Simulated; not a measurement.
The numbers below are computed, except where a source is named.
Exchange energies: the exact (Fock) value of the Kohn-Sham orbitals and density-functional approximations, as 100 (|E| - |E exact|)/|E exact|, negative where the magnitude is too small. Species: Cs [Xe] 6s1; Ag [Kr] 4d10 5s1; Cn [Rn] 5f14 6d10 7s2; S4+ [Ne] 3s2. Code: a radial shooting solver on a logarithmic mesh with Libxc functionals. Model: non-relativistic Kohn-Sham, PBE, spin-polarised, spherical densities, point nucleus. Every spin shell is full or empty, so the densities are truly spherical. Functionals are evaluated on that one density, not self-consistently.

functional             Cs        Ag        Cn       S4+
exact (hartree)  -184.037  -143.872  -595.266  -23.4997
LDA                 -4.69     -4.93     -3.28     -8.19
B88                 +0.01     +0.07     +0.02     +0.04
revPBE              -0.31     -0.24     -0.29     -0.05
RPBE                -0.26     -0.18     -0.26     +0.10
WC                  -0.84     -0.84     -0.56     -1.62
AM05                -4.39     -4.58     -3.14     -7.11
SOGGA               -2.22     -2.28     -1.60     -3.59
EV93                -0.38     -0.21     -0.62     +1.45
APBE                +0.28     +0.37     +0.15     +0.67
TPSS                -0.33     -0.22     -0.52     +0.26
r2SCAN              -0.14     -0.06     -0.27     -0.02
Tao-Mo              -0.83     -0.75     -0.84     -0.08
TASK                -2.21     -2.26     -1.62     -3.10
MVS                 +0.05     +0.10     0.00     -0.31

Timing: 4 timed runs behind this needed 0.18 to 0.54 s of wall time each, on one thread (processor not recorded).
